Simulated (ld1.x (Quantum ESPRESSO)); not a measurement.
## Pseudopotential generation for platinum (Pt): PAW, PBE, scalar-relativistic.

```
Element                 : platinum (Pt)
Generator               : ld1.x (Quantum ESPRESSO) 7.5
Type                    : PAW
Functional              : PBE
Relativity              : scalar-relativistic
Frozen core             : [Xe] 4f14
Valence charge          : 10
Reference configuration : 5d9 6s1 6p0
Partial waves           : 6s (bound): rcut 1.80, rcutus 2.50 bohr; 6s channel at 0.65 Ry: rcut 1.80, rcutus 2.50 bohr; 6p (bound, empty): rcut 3.35, rcutus 4.20 bohr; 6p channel at 1.75 Ry: rcut 3.35, rcutus 4.20 bohr; 5d (bound): rcut 1.30, rcutus 1.40 bohr; 5d channel at -0.05 Ry: rcut 1.30, rcutus 1.40 bohr
Local potential         : all-electron potential smoothed inside 3.50 bohr (lloc = -1)
Core correction         : Bessel-smoothed model core, default radius (core density twice the valence density)
Augmentation charge     : PSQ, inside the norm-conserving radii
```

(1) Estimate the cutoffs (Ry, on a coarse ladder) from which the occupation-weighted sum of valence levels, in a spherical-Bessel basis at the reference potential, stays within 10 and 1 mRy of its value at 400 Ry.

(2) What does a ghost test show?

(3) Is the overlap operator S = 1 + Σ q|β⟩⟨β| positive definite (Bessel basis up to 400 Ry)?

(4) Which valence shell sets the plane-wave cutoff?

(5) Tests: 5d9 6s0 6p0; 5d8 6s0 6p0; 5d7 6s0 6p0; 5d9 6s0 6p1; 5d8 6s1 6p0; 5d9.5 6s0.5 6p0; 5d8 6s1 6p1. Which has the largest error in its energy relative to the reference configuration, and how large is it?

Results:

(1) 50 Ry and 90 Ry.

(2) No extra level below or beside the all-electron valence levels (s, p, d, f tested).

(3) Yes: its lowest eigenvalue is 0.21 (s channel).

(4) 5d: its level needs 50 Ry to come within 1 mRy, against 6 Ry for 6s.

(5) 5d7 6s0 6p0, with -231 meV (all-electron minus pseudo) on +61.38 eV.

Time and hardware: the calculation behind this took 3.9 s of wall time on one thread (processor not recorded).
